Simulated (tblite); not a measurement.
Parent: `[CH:1]#[C:2][CH2:3][Si@H:4]([CH3:5])[C:6]#[N:7]` with C2–C3–Si4–C5 -60°, C5H7NSi.

The geometries are computed with GFN2-xTB (gas phase). One conformer each, not checked by frequencies here.

```csv
coordinate of the parent,value
C1≡C2,1.197 Å
C2–C3,1.442 Å
C3–Si4,1.916 Å
Si4–C5,1.896 Å
Si4–C6,1.874 Å
C6≡N7,1.146 Å
C1–C2–C3,178.2°
C2–C3–Si4,111.2°
C3–Si4–C5,111.1°
C3–Si4–C6,104.9°
C5–Si4–C6,108.4°
Si4–C6–N7,179.7°
```

Question: How does the shared frame change in `[CH:1]#[C:2][CH2:3][Si@:4]([CH3:5])([C:6]#[N:7])[CH:8]([CH3:9])[CH3:10]` with C2–C3–Si4–C5 -67°, C3–Si4–C8–C9 177°, C8H13NSi? Atoms pair as C1 = C1, C2 = C2, C3 = C3, Si4 = Si4, C5 = C5, C6 = C6, N7 = N7 (parent first).

Answer: 
```tsv
parent	relative	value in the relative	change
C1≡C2	C1≡C2	1.197 Å	0.000
C2–C3	C2–C3	1.443 Å	+0.001
C3–Si4	C3–Si4	1.920 Å	+0.004
Si4–C5	Si4–C5	1.900 Å	+0.004
Si4–C6	Si4–C6	1.879 Å	+0.005
C6≡N7	C6≡N7	1.146 Å	0.000
C1–C2–C3	C1–C2–C3	178.1°	-0.1
C2–C3–Si4	C2–C3–Si4	110.7°	-0.5
C3–Si4–C5	C3–Si4–C5	110.8°	-0.3
C3–Si4–C6	C3–Si4–C6	105.4°	+0.5
C5–Si4–C6	C5–Si4–C6	108.1°	-0.3
Si4–C6–N7	Si4–C6–N7	178.7°	-1.0
```

Of the parent's bonds, C3–Si4, Si4–C5 and Si4–C6 change most and about equally (+0.004 to +0.005 Å). Bonds of the relative outside the shared frame: Si4–C8 1.916, C8–C9 1.529, C8–C10 1.529 Å. Point group C1 → C1.

Timing: of two timed runs behind this (GFN2-xTB geometry optimisation; inputs of 14 to 23 atoms), the shorter took 0.89 s of wall time and the longer 1.5 s, on one thread of Arm Neoverse N1. The hosts were shared with other jobs.
